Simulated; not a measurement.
A structure relaxed at PBE0-D4/def2-TZVP, charge 0, multiplicity 1:

```xyz
10

N    -0.446    1.319    1.156
Si   -0.823    0.214   -0.081
C     0.755   -0.784   -0.441
O     0.542   -1.940   -1.051
Se    2.380   -0.168   -0.074
H     0.458    1.765    1.164
H    -1.155    1.860    1.621
H    -1.914   -0.688    0.363
H    -1.200    0.771   -1.413
H     1.404   -2.349   -1.245
```

(1) Give its formula and SMILES.

(2) Summarise the bond lengths by kind.

## Answers

(1) CH5NOSeSi, `N[SiH2]C(O)=[Se]`.

(2) 1 × N–Si 1.701 Å; 2 × H–N 1.006 to 1.008 Å; 1 × C–Si 1.901 Å; 2 × H–Si 1.485 to 1.492 Å; 1 × C–O 1.324 Å; 1 × C–Se 1.776 Å; 1 × H–O 0.973 Å.

Results of the Gaussian-basis code of the program.

Wall times of runs on this molecule (10 atoms): PBE0-D4/def2-TZVP relaxation, 81 s; PBE0-D4/def2-TZVP vibrational analysis, 3 min. They ran on 4 threads of Arm Neoverse V1. The hosts were shared, and the program was a development build.
